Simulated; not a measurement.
These are frozen-core CCSD(T)/def2-TZVPP // r2SCAN-D4/def2-TZVP values and carry that method's errors.

Input:
```yaml
crystal:
  periodic: [false, false, false]
  atoms:
    - { symbol: Si, position_ang: [-0.223919, 0.024491, 0.410128] }
    - { symbol: Br, position_ang: [1.923968, -0.223691, -0.096476] }
    - { symbol: H, position_ang: [-0.702591, 1.312572, -0.156958] }
    - { symbol: H, position_ang: [-0.98343, -1.119736, -0.1588] }
basis:
  gaussian: { orbitals: def2-TZVPP }
correlation:
  method: ccsd_t
magnetization:
  spin_polarized: true
  initial_magnetization: 1
```

Output:

```
WARN dft: RAYON_NUM_THREADS=6 ignored (pool sized by the plan → 6); use --threads N
Functional definition: HF
723 factors; integrals over basis functions are off by at most 7.2e-4 eV
mean field evaluation 1: about -77892.4271 eV, gradient 8.7e0 eV
mean field evaluation 2: about -77892.4308 eV, gradient 8.7e0 eV
mean field evaluation 4: about -77893.3255 eV, gradient 1.8e0 eV
mean field evaluation 8: about -77893.3705 eV, gradient 2.0e-3 eV
mean field evaluation 16: about -77893.3215 eV, gradient 1.8e0 eV
mean field -77893.37047341 eV, -2862.5285668751 hartree, gradient 3.0e-6 eV, S^2 0.754988; 0 other end points of the search recorded, 0 dependent functions left out
14 core orbitals not correlated
reference -77893.37047341 eV, -2862.5285668751 hartree; 12, 11 occupied and 92, 93 virtual orbitals, 723 factors
second order -10.31941218 eV of doubles, -0.00000000 eV of singles
cycle   1  -10.63569882 eV  change   -3.2e-1 eV  update   6.8e-2
cycle   2  -10.94324906 eV  change   -3.1e-1 eV  update   2.3e-2
cycle   3  -10.97324682 eV  change   -3.0e-2 eV  update   1.1e-2
cycle   4  -10.96498845 eV  change    8.3e-3 eV  update   4.4e-3
cycle   5  -10.96719502 eV  change   -2.2e-3 eV  update   2.1e-3
cycle   6  -10.96685071 eV  change    3.4e-4 eV  update   7.9e-4
cycle   7  -10.96699793 eV  change   -1.5e-4 eV  update   2.8e-4
cycle   8  -10.96710151 eV  change   -1.0e-4 eV  update   8.4e-5
cycle   9  -10.96707695 eV  change    2.5e-5 eV  update   3.2e-5
cycle  10  -10.96707090 eV  change    6.1e-6 eV  update   1.1e-5
perturbative correction -0.37146129 eV, -0.0136509507 hartree
Total energy: -77904.70900560 eV, -2862.9452502475 hartree
```

Cost: around 50 core-seconds (rough).
